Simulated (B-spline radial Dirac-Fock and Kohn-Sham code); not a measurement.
6p3/2 photoionisation of Rf⁴⁺ near threshold

System: the Rf⁴⁺ ion in the configuration [Rn] 5f14 (predicted ground configuration). The computed 6p3/2 threshold is 72.73 eV; without correlation, outer thresholds are uncertain by 1 to 2 eV.

The computed values come from an atomic code on a B-spline grid: independent-particle photoionisation in a Dirac-Hartree-Slater potential with a Latter tail, all multipoles, thresholds from Dirac-Fock ΔSCF. Interchannel coupling and autoionising resonances are not included, so magnitudes near threshold are approximate.

Q: How do σ and β run from threshold to 400 eV kinetic energy?

A: The cross section shows no minimum in this range. It is largest at the lowest energy, 1.16 Mb. β ranges from -0.43 (at 130.9 eV) to 1.72.

```
kinetic energy (eV)  σ (Mb)      β
                1.5    1.16   1.72
                1.9    1.14   1.72
                2.3    1.12   1.71
                2.9    1.09   1.71
                3.7    1.06   1.69
                4.6    1.02   1.68
                5.7   0.973   1.65
                7.2   0.918   1.62
                9.0   0.856   1.57
               11.2   0.786   1.51
               14.0   0.712   1.43
               17.5   0.631   1.33
               21.9   0.545   1.19
               27.4   0.462   1.02
               34.2   0.384   0.81
               42.8   0.313   0.57
               53.5   0.252   0.30
               66.9   0.202   0.02
               83.7   0.162  -0.21
              104.7   0.130  -0.37
              130.9   0.105  -0.43
              163.6  0.0843  -0.42
              204.6  0.0676  -0.35
              255.8  0.0545  -0.24
              319.9  0.0445  -0.09
              400.0  0.0363   0.09
```
